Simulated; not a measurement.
Reactions of CH5ClSiTe (`ClC[SiH2][TeH]`).

Isolated molecules relaxed with PBE0-D4/def2-TZVP; ΔE leaves out vibrations. CCSD(T)/CBS is the MP2 limit (def2-TZVPP, def2-QZVPP) plus CCSD(T) − MP2 in def2-TZVPP, frozen cores. This one scheme is used for every species. Functionals use def2-TZVPP. def2 core potentials past Kr. For In, Sb, Te outer-core shells are correlated without core-valence functions, which leaves a few kJ/mol of doubt a bond. One conformer a species, not always the lowest. Close contacts that the SMILES don't draw, and that count in the energies: Cl···B 2.22 Å in `B[SiH2]CCl`.

| reaction | PBE0-D4 (kcal/mol) | B2PLYP (kcal/mol) | ωB97M-V (kcal/mol) |
| --- | --- | --- | --- |
| `ClC[SiH2][TeH]` + BH₃ → `B[SiH2]CCl` + H₂Te | 16.6 | 20.1 | 18.1 |
| `ClC[SiH2][TeH]` + `[CH3][In]([NH2])[Cl]` → `[CH3][In]([NH2])[SiH2][TeH]` + `ClCCl` | 36.0 | 38.7 | 38.5 |
| `ClC[SiH2][TeH]` + `OC[SiH2][SbH2]` → `ClC[SiH2][SbH2]` + `OC[SiH2][TeH]` | 2.1 | 2.2 | 1.9 |
| `ClC[SiH2][TeH]` + `C=CCS` → `S[SiH2]CCl` + `C=CC[TeH]` | -2.8 | -4.1 | -3.5 |
| `ClC[SiH2][TeH]` + `NCS` → `SC[TeH]` + `N[SiH2]CCl` | -3.6 | -6.7 | -6.3 |
| `ClC[SiH2][TeH]` + ethane → `CC[SiH2][TeH]` + `CCl` | -0.3 | 0.3 | -0.3 |
| `ClC[SiH2][TeH]` + `ClC1(Cl)CC1` → `ClC1([TeH])CC1` + `ClC[SiH2]Cl` | -13.6 | -15.9 | -15.7 |
| `ClC[SiH2][TeH]` + NH₃ → `N[SiH2][TeH]` + `CCl` | -12.6 | -14.2 | -13.3 |
| `ClC[SiH2][TeH]` + H₂O → `O[SiH2]CCl` + H₂Te | -5.0 | -9.0 | -8.7 |
| `ClC[SiH2][TeH]` + HCl → `ClCCl` + `[SiH3][TeH]` | 16.3 | 15.6 | 16.5 |

Task: Give the CCSD(T)/CBS values in the same order. (An estimate is asked.)

Result: the program gave: 20.2, 38.1, 2.1, -4.0, -6.8, -0.2, -16.5, -12.6, -6.0, 17.3 kcal/mol.

Largest T1 diagnostic: 0.013, for `[CH3][In]([NH2])[SiH2][TeH]`.

Wall times of runs on species here (2 to 13 atoms): PBE0-D4/def2-TZVPP single point (28 runs), 0.2 to 10 s each on 2 to 4 threads, plus one NVIDIA H100 GPU for one of the runs; PBE0-D4/def2-TZVP vibrational analysis (23 runs), 0.8 s to 4 min each on 2 to 4 threads, plus one NVIDIA H100 GPU for one of the runs. They ran on various AMD EPYC, Arm Neoverse and Intel Xeon processors (where recorded). Some hosts and some GPUs were shared, so the times are rough. The program was a development build.
